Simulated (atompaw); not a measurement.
## Pseudopotential generation for Cs (Z = 55): PAW (atompaw), LDA (PW92), scalar-relativistic.

```
Element                 : caesium (Cs)
Generator               : atompaw 4.2.0.5
Type                    : PAW
Functional              : LDA (PW92)
Relativity              : scalar-relativistic
Frozen core             : [Xe]
Valence charge          : 1
Reference configuration : 5d0 6s1 6p0
Partial waves           : 6s (bound): rc 3.00 bohr; 6s channel at 0.55 Ry: rc 3.00 bohr; 6p (bound, empty): rc 3.00 bohr; 6p channel at 4.65 Ry: rc 3.00 bohr; 5d (bound, empty): rc 3.00 bohr; 5d channel at 0.7 Ry: rc 3.00 bohr
Local potential         : ultrasoft scheme with l = 3 at 0 Ry, radius 2.15 bohr
Core correction         : smooth core density matched at 2.90 bohr
Augmentation charge     : besselshape compensation charge, radius 2.70 bohr; PAW radius 3.00 bohr; waves and projectors: custom rrkj vanderbiltortho
```

All-electron outer shells of the reference configuration (LDA (PW92), scalar-relativistic, ld1.x):

| shell | level (eV) | outermost node (bohr) | outermost maximum (bohr) |
| --- | --- | --- | --- |
| 5s | -26.90 | 0.82 | 1.54 |
| 5p | -13.61 | 0.89 | 1.76 |
| 6s | -2.22 | 2.10 | 4.68 |
| 6p | -0.78 | 2.61 | 6.55 |
| 5d | -0.48 | 1.06 | 3.46 |

Problem. Is a potential produced?

Solution. No. atompaw 4.2.0.5 stopped with "atompaw: The overlap operator has at least one negative eigenvalue!": the overlap operator built from these waves and projectors is not positive definite.

The atompaw run behind this lasted 9.3 s of wall time on one thread (processor not recorded).
